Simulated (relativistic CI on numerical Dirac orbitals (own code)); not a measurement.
# Cm56+: sensitivity of the levels to the model

Base calculation: Dirac-Coulomb-Breit CI, KLI orbitals optimised for each configuration, model QED (radiative potential, 1s self-energy scaled to tabulated hydrogen-like ionisation energies), unscaled Slater integrals.

CI space (outside the closed core [Ar] 3d10): 4s2 4p6 4d4, 4s2 4p6 4d3 4f, 4s2 4p5 4d5, 4s2 4p5 4d4 4f, 4s 4p6 4d5, 4s 4p6 4d4 4f, 4s2 4p6 4d2 4f 5s, 4s2 4p6 4d3 5s, 4s2 4p6 4d3 5p, 4s2 4p6 4d3 5d, 4s2 4p5 4d4 5s, 4p6 4d5 4f, 4s2 4p6 4d3 5f, 4s 4p6 4d3 4f 5s, 4s2 4p6 4d2 5s 5p, 4s2 4p6 4d3 6s, 4s2 4p6 4d3 6p, 4p6 4d5 5p, 4p6 4d6, 4p5 4d7, 4p5 4d6 4f, 4s2 4p6 4d2 5s2, 4s2 4p6 4d 4f 5s2, 4s2 4p5 4d2 4f 5s2, 4s 4p6 4d2 4f 5s2. Double excitations out of closed p, d and f shells are left out; levels of such configurations are missing from the list, as are those of other unlisted configurations, and high levels can miss mixing partners. These lack a partner that the ground configuration has and come out too high: 4s2 4p5 4d4 5s.

Variants: (1) one mean potential for all configurations. Shifts of the energy above 4s2 4p6 4d4 3P_0, in cm⁻¹, for the lowest level and the first level of each name with at least 55 % of one term (blank where a level changes its place among those of its configuration and J or its character, or is not in the variant):

| Level | Base | Δ(1) |
| --- | --- | --- |
| 4s2 4p6 4d4 3P_0 | 0 | 0 |
| 4s2 4p6 4d4 5D_0 | 1117245 | +40 |
| 4s2 4p6 4d4 3H_5 | 1157041 | +45 |
| 4s2 4p6 4d4 1I_6 | 1172722 | +46 |
| 4s2 4p6 4d4 1S_0 | 1453853 | +40 |
| 4s2 4p6 4d4 3G_5 | 1751548 | +65 |
| 4s2 4p6 4d4 3H_6 | 1754202 | +66 |
| 4s2 4p6 4d4 3P_1 | 1874951 | +59 |
| 4s2 4p6 4d4 1G_4 | 1879128 | +61 |

At this charge energies of transitions that change n are usually good to better than 1 %, and those within a shell (Δn = 0) to a few per cent.

Ionisation energy from the two ground configurations alone: base 3514.56 eV. The NIST ASD value (theoretical) is 3515 eV.

LS names give the leading component of a level, which can be under half, so a name can repeat, a term be missing and a line seem to break the LS rules.

Time and hardware: of two timed runs behind this, the shorter took 7.4 s of wall time and the longer 8 s, on one thread of Intel Xeon 6975P-C (Granite Rapids). The hosts were shared with other jobs, which can slow a run.
